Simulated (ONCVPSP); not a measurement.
**Building the ONCV potential for Te (PBE, scalar-relativistic).**

* Element: tellurium (Te)
* Generator: ONCVPSP 4.0.1
* Type: optimised norm-conserving Vanderbilt (ONCV)
* Functional: PBE
* Relativity: scalar-relativistic
* Frozen core: [Kr] 4d10
* Valence charge: 6
* Reference configuration: 5s1.5 5p4.5
* Partial waves: 5s: rc 1.80 bohr, ncon 5, nbas 8, qcut 4.7 1/bohr, 2 projectors, debl 2.4 Ha; 5p: rc 2.25 bohr, ncon 4, nbas 7, qcut 3.6 1/bohr, 2 projectors, debl 3.9 Ha; d scattering state at 0.03 Ha: rc 1.80 bohr, ncon 5, nbas 9, qcut 6 1/bohr, 2 projectors, debl 2.5 Ha
* Local potential: polynomial inside 1.50 bohr (lpopt 5, dvloc0 4 Ha)
* Core correction: Teter function, fcfact 5.25, rcfact 1.25

All-electron outer shells of the reference configuration (PBE, scalar-relativistic, ld1.x):

| shell | level (eV) | outermost node (bohr) | outermost maximum (bohr) |
| --- | --- | --- | --- |
| 4p | -115.12 | 0.38 | 0.74 |
| 4d | -42.33 | 0.36 | 0.81 |
| 5s | -15.49 | 0.91 | 1.80 |
| 5p | -6.23 | 1.00 | 2.17 |

Q: Does the generator finish with these settings?

A: No. ONCVPSP 4.0.1 stopped with "ERROR pspot: first pseudo wave function has node, program will stop": the optimised pseudo-wave of the first projector has a node, so the radial equation cannot be inverted for a potential. It happened in the s channel.

Timing: the ONCVPSP run behind this lasted 0.23 s of wall time on one thread (processor not recorded).
